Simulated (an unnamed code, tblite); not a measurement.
Forces on V(OiPr)(OMe)3 (C₆H₁₆O₄V) at its PBE-D4/def2-SVP geometry. Charge 0, multiplicity 2.

The xTB rows come from tblite. Single mean-field runs in def2-TZVP are fitted with def2-universal-jkfit.

GFN1-xTB (tblite), largest force 1.40 eV/Å:

```xyz
27
positions Å, forces eV/Å
C     0.793   -2.002   -0.671   -1.135   -0.051    0.770
C     2.157   -1.908    0.016    0.529    0.116    0.226
C     0.813   -1.452   -2.099    0.054    0.281   -0.435
C     1.004    2.813    0.023    0.086   -0.354    0.025
C    -0.695    0.302    3.082   -0.229    0.162   -0.278
C    -3.033    0.685   -1.090    0.313    0.133   -0.121
O    -0.189   -1.331    0.121    1.000    0.308   -0.934
O     0.957    1.410    0.151   -0.897    0.664   -0.017
O    -1.226    0.749    1.855    0.938   -0.596    0.164
O    -1.641    0.897   -1.058   -0.537   -0.529    0.768
V    -0.525    0.416    0.249    0.085    0.081   -0.072
H     0.476   -3.072   -0.705    0.134    0.258   -0.019
H     2.475   -0.846    0.080   -0.166   -0.499   -0.033
H     2.927   -2.475   -0.545   -0.467    0.317    0.253
H     2.102   -2.318    1.044   -0.055    0.219   -0.553
H    -0.198   -1.491   -2.551    0.481   -0.030    0.302
H     1.155   -0.395   -2.101   -0.158   -0.451    0.058
H     1.506   -2.037   -2.738   -0.373    0.293    0.402
H     0.342    3.174   -0.797    0.263   -0.222    0.286
H     2.046    3.130   -0.205   -0.372   -0.156    0.078
H     0.690    3.317    0.967    0.132   -0.292   -0.321
H    -0.482   -0.792    3.063   -0.145    0.422   -0.059
H    -1.427    0.500    3.897    0.238   -0.065   -0.328
H     0.251    0.835    3.334   -0.391   -0.134   -0.180
H    -3.276   -0.306   -1.538    0.198    0.379    0.156
H    -3.516    1.470   -1.715    0.221   -0.267    0.224
H    -3.486    0.728   -0.072    0.253    0.013   -0.361
```

GFN2-xTB (tblite), largest force 1.13 eV/Å:

```
C -0.860 0.077 0.624
C 0.590 0.095 0.193
C 0.144 0.273 -0.508
C 0.020 -0.284 -0.027
C -0.204 0.085 -0.256
C 0.262 0.173 -0.021
O 0.535 0.518 -0.739
O -0.880 0.660 0.065
O 0.992 -0.526 0.141
O -0.476 -0.593 0.661
V 0.210 -0.120 -0.040
H 0.085 0.276 0.020
H -0.268 -0.480 -0.035
H -0.496 0.310 0.278
H -0.038 0.219 -0.571
H 0.470 -0.007 0.315
H -0.210 -0.446 0.130
H -0.392 0.258 0.416
H 0.221 -0.292 0.292
H -0.365 -0.207 0.089
H 0.093 -0.350 -0.305
H -0.143 0.425 -0.144
H 0.217 -0.041 -0.370
H -0.380 -0.124 -0.256
H 0.264 0.358 0.167
H 0.272 -0.267 0.214
H 0.337 0.010 -0.333
```

PBE-D4/def2-TZVP (unnamed code), largest force 0.59 eV/Å:

```
C 0.088 -0.325 -0.140
C 0.179 0.047 0.114
C 0.005 0.102 -0.181
C 0.004 0.580 -0.053
C 0.227 -0.187 0.512
C -0.581 -0.081 -0.011
O -0.009 -0.198 0.045
O 0.214 -0.014 -0.005
O -0.198 0.096 0.124
O -0.022 0.118 -0.205
V 0.031 -0.004 -0.015
H 0.072 0.277 0.016
H -0.072 -0.289 -0.028
H -0.212 0.144 0.127
H 0.006 0.102 -0.277
H 0.269 0.004 0.127
H -0.081 -0.278 -0.011
H -0.175 0.140 0.181
H 0.178 -0.121 0.220
H -0.274 -0.129 0.061
H 0.079 -0.171 -0.243
H -0.070 0.300 -0.018
H 0.172 -0.039 -0.255
H -0.259 -0.128 -0.103
H 0.113 0.257 0.127
H 0.174 -0.194 0.168
H 0.140 -0.011 -0.277
```

Wall time with 27 atoms in the input: PBE-D4/def2-TZVP single point in the unnamed code, 3.8 s on one NVIDIA H100 GPU, with 2 threads of AMD EPYC 7R13. The hosts and some GPUs were shared with other jobs. The unnamed code was a development build.
